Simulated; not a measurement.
The gradient vanishes at this geometry of C2H4OSi.

```xyz
8

O      1.8086    -0.7969     0.0322
C      0.0127     0.9669    -0.0196
Si    -1.2228    -0.3717    -0.0032
C      0.5790    -0.2531     0.0103
H      2.4569    -0.0743     0.0231
H      0.3367     1.9997    -0.0378
H     -1.9749    -0.7600    -1.2126
H     -1.9962    -0.7106     1.2077
```
Charge 0, spin multiplicity 1.

### Question
Is this stationary point a minimum or a saddle point for frozen-core MP2/def2-TZVP, restricted as run? Give the evidence from the Hessian.

### Answer
Minimum. Modes (cm⁻¹): 336, 353, 486, 580, 653, 676, 722, 768, 801, 995, 1033, 1118 (the lowest ones). Another start of this set ends 158.0 kJ/mol lower at this level (a four-membered C–C–O–Si ring with two C–H and two Si–H bonds; Cs).
